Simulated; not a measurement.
CH4BFZn (`[CH3][Zn][BH]F`). Total charge 0; spin multiplicity 1.

| atom | x (Å) | y (Å) | z (Å) |
| --- | --- | --- | --- |
| C1 | 0.741 | 0.221 | -1.613 |
| Zn2 | -0.060 | -0.018 | 0.150 |
| B3 | -0.897 | -0.266 | 2.063 |
| F4 | -2.146 | -0.700 | 2.193 |
| H5 | 1.822 | 0.059 | -1.582 |
| H6 | 0.319 | -0.481 | -2.338 |
| H7 | 0.568 | 1.233 | -1.991 |
| H8 | -0.346 | -0.049 | 3.118 |

Problem. List the harmonic frequencies (cm⁻¹, unscaled) at PBE0-D4/def2-TZVP. (Estimate.)

Solution. Computed: 13i, 92, 122, 240, 465, 567, 620, 652, 724, 1116, 1195, 1271, 1444, 1444, 2507, 3037, 3119, 3121.

Wall time of a run on this molecule: PBE0-D4/def2-TZVP vibrational analysis, 66 s. It ran on 4 threads of Intel Xeon Platinum 8488C. Shared host; development build.
